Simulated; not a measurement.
Problem. All-electron atom: Ts in [Rn] 5f14 6d8 7s2 7p5 7d2 (a chosen configuration; the ground configuration is not known). Calculated with a radial shooting solver on a logarithmic mesh with Libxc functionals: scalar-relativistic Kohn-Sham, XLYP, spin-polarised, spherical densities, finite nucleus; open shells are filled with parallel spins first (spin-orbit coupling, left out, can overturn this in heavy ions); Fermi nuclear charge, rms radius 6.13 fm (estimated from 0.836 A^(1/3) + 0.57 fm). Some entries of the table are withheld. Estimate them.

orbital  occ.  eigenvalue (hartree)  <r^2> (bohr^2)
1s up       1             -7986.358       0.0001192
1s down     1             -7986.357       0.0001192
2s up       1             -1664.645        0.001723
2s down     1             -1664.640        0.001723
2p up       3             -1206.955        0.001900
2p down     3             -1206.950        0.001900
3s up       1             -451.8780         0.01134
3s down     1             -451.8753         0.01134
3p up       3             -330.5761         0.01422
3p down     3             -330.5735         0.01422
3d up       5             -263.8440         0.01228
3d down     5             -263.8399         0.01228
4s up       1             -132.8590         0.05057
4s down     1             -132.8540         0.05058
4p up       3             -93.70036         0.06628
4p down     3             -93.69605         0.06628
4d up       5             -68.37365         0.07172
4d down     5             -68.36858         0.07172
4f up       7             -45.76673         0.06407
4f down     7             -45.76182         0.06407
5s up       1             -36.81360          0.1917
5s down     1             -36.80286          0.1917
5p up       3             -23.61796          0.2640
5p down     3             -23.60840          0.2640
5d up       5             -14.22118          0.3344
5d down     5             -14.21156          0.3342
6s up       1              -8.17065          0.7477
6s down     1              -8.14095          0.7452
5f up       7              -5.74918          0.4496
5f down     7              -5.73510          0.4482
6p up       3              -4.36099           1.152
6p down     3              -4.31140           1.148
6d up       5              -1.65361           1.920
6d down     3              -1.59679           1.925
7s up       1              -1.29368             (1)
7s down     1              -1.24668             (2)
7p up       3              -0.48052             (3)
7p down     2              -0.44227             (4)
7d up       2              -0.04333           32.10

Solution. 
(1) 7s up <r^2> (bohr^2): 3.507
(2) 7s down <r^2> (bohr^2): 3.525
(3) 7p up <r^2> (bohr^2): 6.914
(4) 7p down <r^2> (bohr^2): 7.024

Run time: the run behind this took 0.38 s (wall time) on one thread (processor not recorded).
